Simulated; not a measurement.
Basis-set extrapolation for `C[SiH](O)O[SiH3]` (PBE0-D4/def2-TZVP geometry, frozen core, the Gaussian-basis code of the program). Multiplicity 1, RHF reference.

|  | def2-TZVPP | def2-QZVPP |
| --- | --- | --- |
| HF | -770.395607 | -770.424354 |
| MP2 correlation | -0.900091 | -0.969465 |
| CCSD(T) correlation | -0.980836 | not run |

Energies in hartree. Use E(X) = E(∞) + A·exp(−7.88·√X) for Hartree–Fock and E(X) = E(∞) + B·X^(−2.97) for correlation, with X = 3 and 4, and add CCSD(T) minus MP2 of the smaller set to the MP2 limit.

Problem. What is the CCSD(T) energy at the basis-set limit?

Solution. HF limit: -770.424354 + (-0.028747) × 0.13774 = -770.42831. MP2 limit: -0.969465 + (-0.069374) × 0.74074 = -1.02085. Higher-order term: -0.980836 − (-0.900091) = -0.08075. Total: -771.52991 hartree, 4.18 eV below CCSD(T)/def2-TZVPP.

Wall times of runs on this molecule (13 atoms): PBE0-D4/def2-TZVPP single point, 2.9 s; PBE0-D4/def2-TZVP relaxation, 52 s. They ran on one NVIDIA H100 GPU, with 2 threads of AMD EPYC 7R13. The hosts and some GPUs were shared with other jobs. The program was a development build.
